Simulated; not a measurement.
Program: an electronic-structure code. Geometries: PBE0-D4/def2-TZVP. ΔE: electronic, gas phase. CCSD(T)/CBS adds triple-zeta CCSD(T) − MP2 to the extrapolated MP2 energy (def2 sets, frozen cores). DFT in def2-TZVPP. B3LYP here is the variant with VWN-RPA as its local correlation; programs differ in this. For Ge outer-core shells are correlated without core-valence functions, which leaves a few kJ/mol of doubt a bond. Scalar relativity is left out up to krypton. One conformer a species, not always the lowest.

Consider the formal exchange of groups at the Al–C bond: `CC[CH](C)[AlH2]` + `[OH][GeH]([F])[SiH3]` → `[F][GeH]([AlH2])[SiH3]` + `CCC(C)O`.

(1) Is it downhill or uphill in electronic energy at CCSD(T)/CBS, and by how much? (Best estimate.)

(2) What do these levels give: PBE0-D4, PBE0, B3LYP, HF/def2-TZVPP, SCS-MP2/def2-TZVPP, CCSD/CBS(def2)? (An estimate is asked.)

Largest T1 diagnostic among the species: 0.013.

Results:

(1) Computed: Uphill: ΔE = +14.5 kcal/mol.

(2) The program gave: PBE0-D4 12.2, PBE0 11.6, B3LYP 12.5, HF/def2-TZVPP 13.4, SCS-MP2/def2-TZVPP 17.2, CCSD/CBS(def2) 14.2 kcal/mol.

In def2-TZVPP, CCSD(T) changes the Hartree–Fock value by +1.5 kcal/mol (the triples alone add +0.4 kcal/mol) and MP2 changes it by +4.6 kcal/mol. The D4 term adds +1.2 kcal/mol with B3LYP and +0.6 kcal/mol with PBE0; it sums over pairs of atoms, weighted by their polarisabilities, and B3LYP, whose exchange is more repulsive, gets the larger term.

Wall times of runs on species here (9 to 16 atoms): PBE0-D4/def2-TZVPP single point (4 runs), 1.8 to 7 s each; PBE0-D4/def2-TZVP relaxation (4 runs), 11 to 55 s each; PBE0-D4/def2-TZVP vibrational analysis (2 runs), 94 s to 2.1 min each; CCSD(T)/def2-TZVPP single point (4 runs), 2.1 to 11 min each. They ran on 4 threads of various Arm Neoverse and Intel Xeon processors. The hosts were shared, so the times are rough. The program was a development build.
